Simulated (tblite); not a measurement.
Compound: C₆H₁₁PS.
Numbering: `[CH2:1]=[C:2]([CH3:3])[PH:4](=[S:5])[C:6](=[CH2:7])[CH3:8]` (hydrogens: H9, H10 on C1; H11, H12, H13 on C3; H14 on P4; H15, H16 on C7; H17, H18, H19 on C8)

Structure used (GFN2-xTB), in Å, numbered top down from 1:
```
atom  x, y, z in Å
C1    -2.0602    0.4959    1.5807
C2    -1.4884    0.0919    0.4557
C3    -1.9465    0.4174   -0.9285
P4    -0.0056   -0.9628    0.5771
S5     0.4176   -1.7237    2.3008
C6     1.3670   -0.0187   -0.1717
C7     1.4598    1.2867    0.0351
C8     2.3846   -0.8690   -0.8583
H9    -2.9354    1.1253    1.5934
H10   -1.6623    0.1880    2.5361
H11   -1.1204    0.8160   -1.5177
H12   -2.7546    1.1447   -0.9068
H13   -2.3041   -0.4863   -1.4230
H14   -0.2553   -1.8987   -0.4402
H15    0.6884    1.8276    0.5612
H16    2.3017    1.8623   -0.3150
H17    3.2829   -0.3011   -1.0891
H18    2.6479   -1.7100   -0.2140
H19    1.9731   -1.2762   -1.7833
```

Level: GFN2-xTB in tblite, geometry and Hessian alike; calculated harmonic values, unscaled, isolated species. Against measured fundamentals such values can be off by several per cent, at times by over 20. Modes of hydrogen on phosphorus can be 10 to 20 % off. One conformer, not necessarily the lowest.

Harmonic wavenumbers (cm⁻¹): 31.1, 56.1, 93.5, 109.7, 124.7, 143.5, 151.9, 255.0, 282.2, 334.7, 381.7, 425.0, 434.5, 586.5, 666.5, 676.8, 689.2, 752.4, 855.8, 875.2, 902.7, 914.7, 937.2, 940.7, 996.3, 999.8, 1036.1, 1036.9, 1190.8, 1191.8, 1380.0, 1386.4, 1399.1, 1402.9, 1461.3, 1465.0, 1466.7, 1471.2, 1686.1, 1690.4, 2173.6, 2982.2, 2994.1, 2995.5, 3008.3, 3035.4, 3039.3, 3074.6, 3080.5, 3107.1, 3109.6.

A = 1563, B = 1324, C = 881.3 MHz; mass 146.032 u (most abundant isotopes); point group C1, symmetry number 1.

**Question.** Zero-point energy?

**Answer.** Half the sum of the wavenumbers: 32741 cm⁻¹ = 391.67 kJ/mol.

**Question.** Give the ideal-gas entropy at 200 K and 1 bar in the rigid-rotor, harmonic-oscillator model (classical rotation).

**Answer.** Translation 162.71, rotation 118.69, vibration 103.84: S = 385.2 J/(mol K).

**Question.** And Cp and H(200 K) − H(0)?

**Answer.** Cp = 131.44 J/(mol K), of which vibrations give 98.19 (their classical limit is 51 R = 424.0); H(200 K) − H(0) = 17.40 kJ/mol without the zero-point energy, 10.75 from vibrations.

**Question.** Blend soft modes into free rotors: weight 1/[1 + (100 cm⁻¹/ν̃)⁴] for the oscillator and the rest for a rotor with moment μB/(μ + B), μ = h/(8π²ν), B = 10⁻⁴⁴ kg m². What vibrational entropy results?

**Answer.** 94.64 J/(mol K) in place of 103.84, which changes −T·S at 200 K by +1.84 kJ/mol.

**Question.** Which modes carry the vibrational entropy at 200 K?

**Answer.** 31.1 cm⁻¹: 20.78; 56.1 cm⁻¹: 15.92; 93.5 cm⁻¹: 11.77; 109.7 cm⁻¹: 10.50; 124.7 cm⁻¹: 9.49; 143.5 cm⁻¹: 8.41 J/(mol K); the other 45 give 26.98 together.

**Question.** How do the functions run with temperature in this model?

**Answer.** 
```
 T (K)  S (J/(mol K))  Cp (J/(mol K))  H − H(0) (kJ/mol)  G − H(0) (kJ/mol)  ln q(vib)
    50          256.1            64.4               2.32             -10.48       0.92
   100          309.6            90.9               6.25             -24.70       2.64
298.15          445.2           171.7              32.27            -100.46       9.09
373.15          486.9           201.2              46.27            -135.44      11.31
   500          552.0           244.1              74.61            -201.40      14.94
   750          663.4           304.7             143.78            -353.75      21.60
  1000          756.9           345.1             225.32            -531.61      27.66
```

q(vib) and H(0) count from the zero-point level.

Hindered rotation and anharmonicity are outside this model. Other conformers, if any are populated, would add a mixing term that is left out. The structure is chiral; the term R ln 2 for an equal mix with its mirror image is left out.
